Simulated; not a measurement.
Results of a calculation; reference values are marked as such.
Correlation energies from several functionals, in hartree. Species: Pd [Kr] 4d10; Mn2+ [Ar] 3d5; Bi4+ [Xe] 4f14 5d10 6s1. Level of theory: non-relativistic Kohn-Sham, exchange-only PBE, spin-polarised, spherical densities, point nucleus (a radial shooting solver on a logarithmic mesh with Libxc functionals). Every spin shell is full or empty, so the densities are truly spherical. Functionals are evaluated on that one density, not self-consistently.

| functional | Pd | Mn2+ | Bi4+ |
|---|---|---|---|
| PW92 | -4.3381 | -1.9745 | -8.4674 |
| Chachiyo | -4.2788 | -1.9363 | -8.3784 |
| LYP | -2.3139 | -1.0325 | -4.3754 |
| P86 | -2.7315 | -1.1347 | -5.5871 |
| PW91 | -2.6032 | -1.0965 | -5.3450 |
| OP (B88) | -2.2442 | -0.99629 | -4.3034 |
| revTPSS | -2.4428 | -1.0241 | -5.0128 |
| SCAN | -2.4166 | -1.0008 | -4.9919 |
| B95 | -2.9186 | -1.1899 | -6.2116 |
| Tao-Mo | -2.3251 | -0.94600 | -4.8714 |

Timing: 3 timed runs behind this took 0.19 to 0.27 s of wall time each, on one thread (processor not recorded).
